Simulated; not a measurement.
Cf, configuration [Rn] 5f10 7s2. Calculated with a radial shooting solver on a logarithmic mesh with Libxc functionals: scalar-relativistic Kohn-Sham, TASK exchange with Perdew-Wang LDA correlation, spin-unpolarised, spherical densities, finite nucleus; meta-GGA in the generalised Kohn-Sham scheme; Fermi nuclear charge, rms radius 5.84 fm (estimated from 0.836 A^(1/3) + 0.57 fm).

Unscreened Slater integrals over Kohn-Sham orbitals (cm^-1).

F0(5f,5f): 170770
F2(5f,5f): 83220
F4(5f,5f): 53923
F6(5f,5f): 39456
F0(5f,7s): 62337
G3(5f,7s): 2963.7
F0(5f,6p): 135300
F2(5f,6p): 58866
G2(5f,6p): 38925
G4(5f,6p): 28496
F0(5f,6s): 157610
G3(5f,6s): 48696
F0(7s,7s): 48541
F0(7s,6p): 60795
G1(7s,6p): 5030.9
F0(7s,6s): 61944
G0(7s,6s): 1926.0
F0(6p,6p): 119850
F2(6p,6p): 64991
F0(6p,6s): 132010
G1(6p,6s): 80614
F0(6s,6s): 150560

Derived for the open shells (J is the average intra-shell exchange parameter used in DFT+U). 5f: F4/F2 = 0.648, F6/F2 = 0.474, J = (286 F2 + 195 F4 + 250 F6)/6435 = 6866 cm^-1.

The run behind this took 0.19 s (wall time) on one thread of Arm Neoverse V2. The host was shared with other jobs.
